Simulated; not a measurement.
dichloromethane (CH$_{2}$Cl$_{2}$), singlet, geometry from GFN2-xTB.

The program was given this input:
Input:
```yaml
crystal:
  periodic: [false, false, false]
  atoms:
    - {symbol: C, position_ang: [-0.01277935, 0.00575548, 0.78091376]}
    - {symbol: Cl, position_ang: [0.02591339, 1.46008427, -0.22991785]}
    - {symbol: Cl, position_ang: [-0.01872900, -1.46331993, -0.20910236]}
    - {symbol: H, position_ang: [-0.92568470, 0.02391950, 1.37405321]}
    - {symbol: H, position_ang: [0.88022607, -0.00344613, 1.40380793]}
basis:
  gaussian:
    orbitals: pcseg-1.json
magnetization: {spin_polarized: false}
correlation: {method: mp2, electrons: outside_noble_gas}
```
The basis file holds pcseg-1 in the JSON format of the Basis Set Exchange.

Q: What does this run give for the number of basis functions, MP2 correlation energy, total energy?

A: 
```json
{
  "number_of_basis_functions": "60",
  "MP2 correlation energy": "-0.4079 Eh",
  "total_energy": "-958.3489 Eh"
}
```
